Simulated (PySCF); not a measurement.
Match the calculated data to a structure.

All candidates are C3H11ClOSi2.

- Dipole: 2.08 D [CAM-B3LYP/def2-SVPD]
- Rotational structure: rotational constants A, B, C: 1.377, 1.173, 0.743 GHz [GFN2-xTB]
- 1H NMR: chemical shifts (computed TMS as zero) by class: 5.36 (1 H), 5.19 (1 H), 5.05 (1 H), 2.82 (1 H), 2.73 (1 H), 0.40 (3 H), 0.14 (3 H) ppm [GIAO PBE0/pcSseg-1]
- Triplet: lowest triplet excitation (Tamm–Dancoff): 6.12 eV [TDA CAM-B3LYP/def2-SVPD]
- 13C NMR: chemical shifts (computed TMS as zero) by class: 35.3 (1 C), 0.6 (1 C), 0.0 (1 C) ppm [GIAO PBE0/pcSseg-1]
- Polarisability: 102.2 au [CAM-B3LYP/def2-SVPD]

Electronic properties: PySCF, gas phase, density fitting. Levels stand in brackets. One conformer (not necessarily the lowest) at the GFN2-xTB geometry, without solvent, vibrations or thermal averaging. NMR values are class means; diastereotopic atoms form classes of their own.

Question: Which candidate is it?
A. `CO[SiH2]C[SiH2]CCl`
B. `CO[Si@H](CCl)[SiH2]C`
C. `CO[Si@H](C)[SiH2]CCl`
D. `COC[SiH2][SiH2]CCl`
E. `C[SiH2]O[Si@@H](C)CCl`

Answer: E. It is `C[SiH2]O[Si@@H](C)CCl`. Numbering: `[CH3:1][SiH2:2][O:3][Si@@H:4]([CH3:5])[CH2:6][Cl:7]`. Its formula, C3H11ClOSi2, gives 0 degrees of unsaturation, so no ring and no π bond. 3 carbons fall into 3 classes; from least to most shielded: sp3 C–Cl carbon [C6] (35.3 ppm), Si-methyl carbon [C1] (0.6 ppm), Si-methyl carbon [C5] (0.0 ppm). Hydrogen classes from least to most shielded: 1 H on an oxygen-bound silicon, Si2 (5.36 ppm), 1 H on an oxygen-bound silicon, Si2 (5.19 ppm), 1 H on an oxygen-bound silicon, Si4 (5.05 ppm), 1 H on an sp3 C–Cl carbon, C6 (2.82 ppm), 1 H on an sp3 C–Cl carbon, C6 (2.73 ppm), 3 H on an Si-methyl carbon, C1 (0.40 ppm, a mean of values up to 1.0 ppm apart in this geometry), 3 H on an Si-methyl carbon, C5 (0.14 ppm, a mean of values up to 0.8 ppm apart in this geometry). The optimised geometry has point group C1 and is an asymmetric top.

The others, at the same levels:
- `CO[SiH2]C[SiH2]CCl` fails: its computed 13C shifts are 54.1 (1 C), 31.3 (1 C), -8.4 (1 C) ppm, 1H shifts are 5.07 (2 H), 4.38 (2 H), 3.78 (3 H), 3.07 (2 H), 0.10 (2 H) ppm and rotational constant A is 2.035 GHz (against 1.377 GHz).
- `COC[SiH2][SiH2]CCl` fails: its computed 13C shifts are 65.0 (1 C), 62.6 (1 C), 31.9 (1 C) ppm, 1H shifts are 4.25 (2 H), 4.17 (2 H), 3.47 (3 H), 3.29 (2 H), 2.91 (2 H) ppm and static isotropic polarisability is 111.7 au (against 102.2 au).
- `CO[Si@H](C)[SiH2]CCl` fails: its computed 13C shifts are 54.2 (1 C), 28.9 (1 C), -1.6 (1 C) ppm, 1H shifts are 5.71 (1 H), 4.11 (1 H), 3.73 (3 H), 3.65 (1 H), 3.21 (1 H), 3.13 (1 H), 0.31 (3 H) ppm and rotational constant A is 2.071 GHz (against 1.377 GHz).
- `CO[Si@H](CCl)[SiH2]C` fails: its computed 13C shifts are 54.3 (1 C), 37.8 (1 C), -8.1 (1 C) ppm, 1H shifts are 5.37 (1 H), 3.97 (1 H), 3.79 (3 H), 3.76 (1 H), 3.36 (1 H), 2.78 (1 H), 0.50 (3 H) ppm and smallest rotational constant is 0.822 GHz (against 0.743 GHz).

Each candidate is one conformer, not necessarily the lowest. The conformers computed, where there is a choice (atom-mapped SMILES and torsion angles):
- `[CH3:1][SiH2:2][O:3][Si@@H:4]([CH3:5])[CH2:6][Cl:7]`: C1–Si2–O3–Si4 57°, Si2–O3–Si4–C5 -142°, O3–Si4–C6–Cl7 58°
- `[CH3:1][O:2][SiH2:3][CH2:4][SiH2:5][CH2:6][Cl:7]`: C1–O2–Si3–C4 177°, O2–Si3–C4–Si5 40°, Si3–C4–Si5–C6 49°, C4–Si5–C6–Cl7 57°
- `[CH3:1][O:2][CH2:3][SiH2:4][SiH2:5][CH2:6][Cl:7]`: C1–O2–C3–Si4 -173°, O2–C3–Si4–Si5 31°, C3–Si4–Si5–C6 163°, Si4–Si5–C6–Cl7 55°
- `[CH3:1][O:2][Si@H:3]([CH3:4])[SiH2:5][CH2:6][Cl:7]`: C1–O2–Si3–C4 -56°, O2–Si3–Si5–C6 -69°, Si3–Si5–C6–Cl7 -57°
- `[CH3:1][O:2][Si@H:3]([CH2:4][Cl:5])[SiH2:6][CH3:7]`: C1–O2–Si3–C4 175°, O2–Si3–C4–Cl5 -80°, O2–Si3–Si6–C7 36°

Wall-clock times with 18 atoms in the input: PBE0/pcSseg-1 NMR shielding (5 runs), 36 s to 1.8 min each; TDDFT PBE0/def2-SVPD (3 runs), 68 s to 2 min each; TDDFT CAM-B3LYP/def2-SVPD (2 runs), 2.2 to 2.4 min each. They ran on one thread of various Arm Neoverse and Intel Xeon processors (where recorded). The times give a sense of scale, and aren't a controlled comparison. Some hosts were shared with other jobs.
